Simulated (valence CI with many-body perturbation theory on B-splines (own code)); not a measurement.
**E1 transitions of No LXXXVIII**

Level of theory: configuration interaction combined with many-body perturbation theory (CI+MBPT): five valence electrons over a frozen Dirac-Fock core [Ne], a basis of 9 s, 9 p, 8 d, 6 f, 3 g, 1 h functions for each j, with the one-electron correlation potential Σ1 (screened to all orders), the two-electron term Σ2, the three-electron term Σ3, Breit, model QED; selected single and double excitations, second order for the rest (own B-spline code, finite nucleus).

The last digits are not significant, and no measured levels were compared; by estimate large intervals hold to a few tenths of a per cent, small ones and those within an open d or f shell to about a per cent. Among the levels kept, up to 620 cm⁻¹ of a level comes from second order outside the variational space, and about a tenth of that is noise between levels of different J, which matters for small intervals.

Lines 101 to 150 of 223 in falling wavelength, among levels below 2946.0 eV, chosen from the strongest by gf and those to the six lowest levels. Wavelengths and rates use the calculated energies. Electric multipoles are in the length gauge, E1 and E2 with the static RPA response of the core. Weak lines are less certain than strong ones. Lines between different terms over intervals too small for the method are left out, as are lines whose strength nearly cancels. The highest levels of a list are the least certain.

Levels are named by their leading jj configuration (3d3/2^4 stands for four electrons in 3d with j = 3/2), which in mixed levels can hold well under half, so a name can repeat and another be missing. Letters in brackets count levels of one name in rising energy.

```csv
λ vac (nm),Upper,Lower,A (s⁻¹),S (a.u.)
1.928,(3s 3p1/2^2 3p3/2 3d5/2) J=1/2,(3s^2 3p1/2 3p3/2 3d3/2) J=1/2 [b],1.60e+11,1.13e-03
1.923,(3s 3p1/2^2 3p3/2 3d5/2) J=7/2 [b],(3s^2 3p1/2 3p3/2 3d3/2) J=5/2 [b],9.83e+10,2.76e-03
1.844,(3s^2 3p1/2 3d3/2 3d5/2) J=5/2 [b],(3s^2 3p1/2 3p3/2 3d3/2) J=5/2 [b],4.35e+10,8.08e-04
1.823,(3s^2 3p1/2 3p3/2 3d5/2) J=3/2 [a],(3s^2 3p1/2 3p3/2^2) J=1/2,1.03e+10,1.24e-04
1.815,(3s^2 3p1/2 3p3/2 3d5/2) J=7/2 [a],(3s^2 3p1/2 3p3/2^2) J=5/2,5.35e+09,1.26e-04
1.798,(3s 3p1/2^2 3p3/2 3d5/2) J=3/2 [a],(3s^2 3p1/2 3p3/2 3d3/2) J=3/2 [b],9.30e+10,1.07e-03
1.770,(3s 3p1/2^2 3p3/2 3d5/2) J=3/2 [a],(3s 3p1/2^2 3p3/2^2) J=1/2,9.16e+10,1.00e-03
1.760,(3s^2 3p1/2 3p3/2 3d5/2) J=3/2 [a],(3s^2 3p1/2 3p3/2^2) J=5/2,1.24e+11,1.34e-03
1.747,(3s^2 3p1/2 3p3/2 3d5/2) J=5/2 [a],(3s^2 3p1/2 3p3/2^2) J=5/2,7.53e+11,1.19e-02
1.740,(3s 3p1/2^2 3p3/2 3d5/2) J=3/2 [a],(3s^2 3p1/2 3p3/2 3d3/2) J=3/2 [a],4.70e+11,4.89e-03
1.740,(3s^2 3p1/2 3d3/2 3d5/2) J=7/2 [a],(3s^2 3p1/2 3p3/2 3d3/2) J=7/2,3.61e+11,7.50e-03
1.734,(3s^2 3p1/2 3d3/2 3d5/2) J=5/2 [c],(3s^2 3p1/2 3p3/2 3d3/2) J=3/2 [c],1.62e+12,2.51e-02
1.722,(3s^2 3p1/2 3p3/2 3d5/2) J=3/2 [a],(3s^2 3p1/2 3p3/2^2) J=3/2,1.08e+12,1.09e-02
1.714,(3s^2 3p1/2 3d3/2 3d5/2) J=5/2 [b],(3s^2 3p1/2 3p3/2 3d3/2) J=7/2,4.51e+10,6.73e-04
1.710,(3s^2 3p1/2 3p3/2 3d5/2) J=5/2 [a],(3s^2 3p1/2 3p3/2^2) J=3/2,3.94e+11,5.84e-03
1.709,(3s 3p1/2^2 3p3/2 3d5/2) J=5/2,(3s 3p1/2^2 3p3/2^2) J=5/2,1.15e+12,1.69e-02
1.707,(3s 3p1/2^2 3p3/2 3d5/2) J=3/2 [b],(3s^2 3p1/2 3p3/2 3d3/2) J=3/2 [b],6.32e+10,6.21e-04
1.707,(3s^2 3p1/2^2 3d5/2) J=5/2,(3s^2 3p1/2^2 3p3/2) J=3/2,1.67e+12,2.46e-02
1.706,(3s^2 3p1/2 3d3/2 3d5/2) J=5/2 [a],(3s^2 3p1/2 3p3/2 3d3/2) J=5/2 [a],4.06e+11,5.97e-03
1.703,(3s^2 3p1/2 3p3/2 3d5/2) J=3/2 [b],(3s^2 3p1/2 3p3/2^2) J=1/2,1.65e+12,1.61e-02
1.703,(3s^2 3p1/2 3d3/2 3d5/2) J=3/2 [b],(3s^2 3p1/2 3p3/2 3d3/2) J=3/2 [c],4.10e+11,4.00e-03
1.701,(3s 3p1/2^2 3p3/2 3d5/2) J=3/2 [b],(3s^2 3p1/2 3p3/2 3d3/2) J=1/2 [a],5.14e+11,5.00e-03
1.701,(3s^2 3p1/2 3d3/2 3d5/2) J=5/2 [b],(3s^2 3p1/2 3p3/2 3d3/2) J=3/2 [b],1.40e+12,2.04e-02
1.700,(3s^2 3p1/2 3d3/2 3d5/2) J=7/2 [a],(3s^2 3p1/2 3p3/2 3d3/2) J=5/2 [a],1.38e+12,2.68e-02
1.696,(3s^2 3p1/2 3d3/2 3d5/2) J=9/2,(3s^2 3p1/2 3p3/2 3d3/2) J=7/2,1.73e+12,4.16e-02
1.695,(3s^2 3p1/2 3p3/2 3d5/2) J=1/2,(3s^2 3p1/2 3p3/2^2) J=1/2,2.07e+12,9.94e-03
1.693,(3s^2 3p1/2 3p3/2 3d5/2) J=5/2 [b],(3s^2 3p1/2 3p3/2^2) J=5/2,5.92e+11,8.52e-03
1.692,(3s^2 3p1/2 3d3/2 3d5/2) J=3/2 [a],(3s^2 3p1/2 3p3/2 3d3/2) J=3/2 [b],8.95e+11,8.56e-03
1.690,(3s 3p1/2^2 3p3/2 3d5/2) J=1/2,(3s 3p1/2^2 3p3/2^2) J=1/2,1.52e+12,7.27e-03
1.686,(3s^2 3p1/2 3d3/2 3d5/2) J=3/2 [a],(3s^2 3p1/2 3p3/2 3d3/2) J=1/2 [a],4.89e+11,4.63e-03
1.686,(3s^2 3p1/2 3d3/2 3d5/2) J=3/2 [b],(3s^2 3p1/2 3p3/2 3d3/2) J=1/2 [b],1.28e+12,1.21e-02
1.685,(3s 3p1/2^2 3p3/2 3d5/2) J=7/2 [a],(3s 3p1/2^2 3p3/2^2) J=5/2,1.77e+12,3.34e-02
1.683,(3s 3p1/2^2 3p3/2 3d5/2) J=3/2 [b],(3s 3p1/2^2 3p3/2^2) J=1/2,9.22e+11,8.68e-03
1.679,(3s^2 3p1/2 3p3/2 3d5/2) J=7/2 [b],(3s^2 3p1/2 3p3/2^2) J=5/2,2.86e+12,5.35e-02
1.679,(3s^2 3p1/2 3d3/2 3d5/2) J=5/2 [a],(3s^2 3p1/2 3p3/2 3d3/2) J=3/2 [a],1.79e+12,2.51e-02
1.678,(3s^2 3p1/2 3d3/2 3d5/2) J=1/2,(3s^2 3p1/2 3p3/2 3d3/2) J=3/2 [b],3.62e+11,1.69e-03
1.675,(3s^2 3p1/2 3d3/2 3d5/2) J=5/2 [b],(3s^2 3p1/2 3p3/2 3d3/2) J=5/2 [a],4.14e+11,5.76e-03
1.673,(3s^2 3p1/2 3d3/2 3d5/2) J=1/2,(3s^2 3p1/2 3p3/2 3d3/2) J=1/2 [a],1.47e+12,6.78e-03
1.670,(3s 3p1/2^2 3p3/2 3d5/2) J=3/2 [a],(3s 3p1/2^2 3p3/2^2) J=5/2,2.49e+11,2.29e-03
1.668,(3s^2 3p1/2 3d3/2 3d5/2) J=3/2 [a],(3s 3p1/2^2 3p3/2^2) J=1/2,1.88e+11,1.72e-03
1.667,(3s^2 3p1/2 3d3/2 3d5/2) J=3/2 [a],(3s^2 3p1/2 3p3/2 3d3/2) J=5/2 [a],2.26e+11,2.07e-03
1.664,(3s^2 3p1/2 3d3/2 3d5/2) J=5/2 [c],(3s^2 3p1/2 3p3/2 3d3/2) J=5/2 [b],1.94e+11,2.64e-03
1.663,(3s 3p1/2^2 3p3/2 3d5/2) J=1/2,(3s^2 3p1/2 3p3/2 3d3/2) J=3/2 [a],1.49e+11,6.78e-04
1.660,(3s^2 3p1/2 3d3/2 3d5/2) J=7/2 [b],(3s^2 3p1/2 3p3/2 3d3/2) J=5/2 [b],1.78e+12,3.22e-02
1.658,(3s^2 3p1/2 3p3/2 3d5/2) J=5/2 [b],(3s^2 3p1/2 3p3/2^2) J=3/2,2.83e+12,3.82e-02
1.656,(3s 3p1/2^2 3p3/2 3d5/2) J=3/2 [b],(3s^2 3p1/2 3p3/2 3d3/2) J=3/2 [a],1.49e+11,1.33e-03
1.655,(3s^2 3p1/2 3d3/2 3d5/2) J=1/2,(3s 3p1/2^2 3p3/2^2) J=1/2,1.45e+11,6.48e-04
1.649,(3s^2 3p1/2 3d3/2 3d5/2) J=5/2 [b],(3s^2 3p1/2 3p3/2 3d3/2) J=3/2 [a],2.34e+11,3.11e-03
1.648,(3s^2 3p1/2 3p3/2 3d5/2) J=3/2 [b],(3s^2 3p1/2 3p3/2^2) J=5/2,2.46e+11,2.17e-03
1.643,(3s 3p1/2^2 3p3/2 3d5/2) J=7/2 [b],(3s 3p1/2^2 3p3/2^2) J=5/2,8.08e+11,1.42e-02
```

The calculation behind this took 2.7 min of wall time on one thread of Intel Xeon 6975P-C (Granite Rapids). The host was shared with other jobs, which can slow a run.
